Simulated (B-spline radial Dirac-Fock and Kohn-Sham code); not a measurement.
No⁶⁺: N6-O45O45 lines in intermediate coupling

System: nobelium as No⁶⁺, configuration [Rn] 5f10.

Level of theory: Dirac-Fock ΔSCF + Breit + QED; a radial atomic solver. The two-hole levels come from diagonalising the Coulomb interaction among the jj configurations; intensities are independent-particle Coulomb rates. Kinetic energies are from the vacuum level. The model has no electron correlation. Open outer shells are spectators and are not coupled to the holes.

```tsv
kinetic energy (eV)	J	leading jj holes (weight)	leading LS term (weight)	intensity (%)
188.2	0	O4O4 (0.98)	¹S0 (0.53)	2.2
194.7	2	O4O4 (0.99)	³F2 (0.59)	20.9
208.6	4	O4O5 (0.99)	¹G4 (0.87)	50.6
209.2	1	O4O5 (1.00)	³P1 (1.00)	0.0
210.2	2	O4O5 (0.99)	³P2 (0.51)	2.5
212.7	3	O4O5 (1.00)	³F3 (1.00)	9.6
221.5	0	O5O5 (0.98)	³P0 (0.53)	0.4
226.5	2	O5O5 (1.00)	¹D2 (0.49)	8.3
228.8	4	O5O5 (0.99)	³F4 (0.87)	5.6
```

The strongest line, by its leading LS label ¹G4, lies at 208.6 eV. The mean weight of the leading component is 0.99 in jj and 0.71 in LS coupling, so jj labels describe these levels better.

Run: 81 s of CPU time on 1 thread of Intel(R) Xeon(R) Platinum 8259CL CPU @ 2.50GHz (shared host), peak memory 0.63 GiB.

Values without a named source are computed, but for edge energies of neutral atoms, which are taken from tables.
